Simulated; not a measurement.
The same molecule with X = Mg, Zn, Cd. PBE0-D4/def2-TZVP geometries, multiplicity 1.

Elements past krypton have def2 core potentials. Outer-core shells of Cd, Mg are correlated without core-valence functions. Scalar relativity is left out up to krypton. Spin–orbit coupling is left out.

```
 X       molecule  vertical ionisation energy (CCSD(T)/def2-TZVPP) / eV  mean X–Cl bond length / Å  mean X–F bond length / Å  HOMO energy (PBE/def2-TZVPP) / eV  HOMO–LUMO gap (B3LYP/def2-TZVPP) / eV  HOMO–LUMO gap (PBE0/def2-TZVPP) / eV
Mg  `[F][Mg][Cl]`                                                 11.74                      2.169                     1.744                              -7.66                                   6.65                                  7.26
Zn  `[F][Zn][Cl]`                                                 12.07                      2.073                     1.739                              -7.98                                   6.99                                  7.64
```

(1) Give the row for X = Cd, `[F][Cd][Cl]`. (Estimate.)

Answers

(1) The calculation gave: 
| X | molecule | vertical ionisation energy (CCSD(T)/def2-TZVPP) / eV | mean X–Cl bond length / Å | mean X–F bond length / Å | HOMO energy (PBE/def2-TZVPP) / eV | HOMO–LUMO gap (B3LYP/def2-TZVPP) / eV | HOMO–LUMO gap (PBE0/def2-TZVPP) / eV |
| --- | --- | --- | --- | --- | --- | --- | --- |
| Cd | `[F][Cd][Cl]` | 11.63 | 2.252 | 1.929 | -7.71 | 6.23 | 6.86 |

From Mg to Cd the vertical ionisation energy (CCSD(T)/def2-TZVPP) isn't monotonic: highest at Zn, lowest at Cd; the mean X–Cl bond length isn't monotonic: highest at Cd, lowest at Zn; the mean X–F bond length isn't monotonic: highest at Cd, lowest at Zn; the HOMO energy (PBE/def2-TZVPP) isn't monotonic: highest at Mg, lowest at Zn; the HOMO–LUMO gap (B3LYP/def2-TZVPP) isn't monotonic: highest at Zn, lowest at Cd; the HOMO–LUMO gap (PBE0/def2-TZVPP) isn't monotonic: highest at Zn, lowest at Cd. Bonds lengthen as the atom grows down the group.

B3LYP here is the variant with VWN-RPA as its local correlation; programs differ in this.

Wall-clock times of runs on species here (3 atoms): PBE0-D4/def2-TZVPP single point (3 runs), 0.5 to 1.7 s each; PBE0-D4/def2-TZVP relaxation (3 runs), 2.8 to 7.5 s each; CCSD(T)/def2-TZVPP single point (2 runs), 1.5 to 14 s each; PBE0-D4/def2-TZVP vibrational analysis (3 runs), 5.5 to 26 s each. They ran on 2 to 4 threads of Arm Neoverse V1 (where recorded). Some hosts were shared, and the program was a development build.
